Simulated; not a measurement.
trans-[Mg(H2O)2(ox)2]2- (C₄H₄MgO₁₀²⁻), relaxed as a singlet with RKS PBE-D4/def2-SVP, starting from the GFN2-xTB (ALPB water) geometry. Force threshold 0.03 eV/Å.

A multiply charged anion in the gas phase is held together partly by the finite basis. The highest occupied level of the charge -2 singlet lies above zero (up to 2.14 eV). The electron is either unbound and held by the finite basis, or the level is raised by self-interaction error. Another isomer (singlet) lies 0.25 eV lower at PBE0-D4/def2-TZVPD; other spin states weren't run for this one.

Start:

```csv
atom,x (Å),y (Å),z (Å)
C1,0.188,1.214,2.330
C2,-0.852,0.093,2.492
C3,-0.183,-1.215,-2.332
C4,0.860,-0.095,-2.489
Mg5,-0.004,0.003,-0.004
O6,1.577,-1.443,0.191
O7,-1.583,1.445,-0.194
O8,0.906,1.136,1.300
O9,0.295,2.088,3.207
O10,-1.576,0.063,3.501
O11,-0.865,-0.765,1.572
O12,-0.908,-1.133,-1.307
O13,-0.285,-2.091,-3.206
O14,1.600,-0.077,-3.486
O15,0.858,0.772,-1.578
H16,1.301,-2.185,0.749
H17,2.364,-1.050,0.596
H18,-2.377,1.053,-0.586
H19,-1.315,2.188,-0.755
```

```
step  energy (eV)  largest force component (eV/Å)  SCF passes
   1  -30086.0649                           2.211          25
   2  -30086.8349                           1.088          27
   3  -30087.1032                           1.411          27
   4  -30087.3566                           0.950          28
   5  -30087.5196                           0.454          28
   6  -30087.5905                           0.300          28
   7  -30087.6063                           0.279          22
   8  -30087.6145                           0.086          21
   9  -30087.6164                           0.040          22
  10  -30087.6168                           0.021          23
```

Force components are those of the run's own axes.

End:

```xyz
19

C     0.379    1.115    2.619
C    -0.703   -0.047    2.784
C    -0.379   -1.115   -2.618
C     0.703    0.047   -2.784
Mg    0.000    0.001    0.000
O     1.637   -1.406    0.823
O    -1.636    1.409   -0.824
O     0.932    1.158    1.432
O     0.647    1.850    3.574
O    -1.270   -0.214    3.867
O    -0.869   -0.772    1.705
O    -0.930   -1.159   -1.431
O    -0.648   -1.849   -3.574
O     1.274    0.211   -3.866
O     0.866    0.774   -1.707
H     0.843   -1.629    1.375
H     1.865   -0.526    1.222
H    -1.869    0.528   -1.219
H    -0.841    1.625   -1.379
```

By distances, no bond broke or formed. The bond that changes most is Mg5–O7, from 2.15 to 2.31 Å (atoms count from 1). A close non-bonded pair moves further: O12–H18, from 2.73 to 1.94 Å.

No frequencies were taken in this run, so the end may be a saddle point.

Run time 42 s (4 threads of Arm Neoverse V1 on a shared host).
